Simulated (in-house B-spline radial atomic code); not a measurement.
Successive ionisation energies of einsteinium; each step leads to the configuration of the next row (after the last: bare). Dirac energy differences include first-order Breit, QED and recoil terms. NIST's values go from ground level to ground level; the uncertainty of those that are theory runs from under 0.1 % in few-electron ions to several per cent in heavy many-electron ones. Computed with an all-electron radial atomic-structure program (B-spline basis): Dirac-Hartree-Fock, average of the configuration, finite nuclei.

```csv
ion,configuration,ionisation energy (eV),tabulated value (eV),tabulated kind,computed minus tabulated (eV),highest orbital,largest mean radius (bohr)
Es79+,[Ar] 3d2,10630.1,10810,tabulated theory,-180,3d5/2,0.1338
Es80+,[Ar] 3d1,10833.0,11010,tabulated theory,-177,3d5/2,0.13324
Es81+,[Ne] 3s2 3p6,?,?,tabulated theory,?,?,?
Es82+,[Ne] 3s2 3p5,12252.7,11740,tabulated theory,513,3p3/2,0.13212
Es83+,[Ne] 3s2 3p4,12437.5,11930,tabulated theory,507,3p3/2,0.1316
Es84+,[Ne] 3s2 3p3,12623.3,12110,tabulated theory,513,3p3/2,0.1311
Es85+,[Ne] 3s2 3p2,12810.3,13810,tabulated theory,-1000,3p3/2,0.13059
Es86+,[Ne] 3s2 3p1,12998.2,14030,tabulated theory,-1032,3p3/2,0.13009
Es87+,[Ne] 3s2,14457.3,14460,tabulated theory,-3,3s1/2,0.12262
Es88+,[Ne] 3s1,14657.3,14700,tabulated theory,-43,3s1/2,0.12222
Es89+,[He] 2s2 2p6,?,?,tabulated theory,?,?,?
Es90+,[He] 2s2 2p5,32078.4,30100,tabulated theory,1978,2p3/2,0.050197
Es91+,[He] 2s2 2p4,32593.2,30700,tabulated theory,1893,2p3/2,0.049935
Es92+,[He] 2s2 2p3,33112.0,31100,tabulated theory,2012,2p3/2,0.049676
Es93+,[He] 2s2 2p2,33634.9,37400,tabulated theory,-3765,2p3/2,0.049419
Es94+,[He] 2s2 2p1,?,?,tabulated theory,?,?,?
Es95+,[He] 2s2,38929.1,38900,tabulated theory,29,2s1/2,0.048621
Es96+,[He] 2s1,39450.5,39451.4,tabulated theory,-1,2s1/2,0.048444
Es97+,1s2,154333.8,154344,tabulated theory,-10,1s1/2,0.012138
Es98+,1s1,156925.0,156927,tabulated theory,-2,1s1/2,0.012075
```

(1) Fill in the row of Es81+.

(2) Fill in the row of Es89+.

(3) Fill in the row of Es94+.

(4) Where is the largest jump?

Where a p, d or f electron is removed, the computed value is a mean over both j, so it misses the tabulated one by a part of the spin-orbit splitting; averaging over terms and missing correlation add to the gap, relatively most at low charge.

Answers

(1) ionisation energy (eV): 12069.0; tabulated value (eV): 11570; computed minus tabulated (eV): 499; highest orbital: 3p3/2; largest mean radius (bohr): 0.13268.

(2) ionisation energy (eV): 31567.6; tabulated value (eV): 29700; computed minus tabulated (eV): 1868; highest orbital: 2p3/2; largest mean radius (bohr): 0.050461.

(3) ionisation energy (eV): 34161.7; tabulated value (eV): 38100; computed minus tabulated (eV): -3938; highest orbital: 2p3/2; largest mean radius (bohr): 0.049165.

(4) From Es96+ to Es97+, by a factor of 3.91 (39451 to 154330 eV); the highest orbital goes from 2s1/2 to 1s1/2.

Time and hardware: 20 timed runs behind this took 0.11 to 0.73 s of wall time each (median 0.41 s), on one thread (processor not recorded).
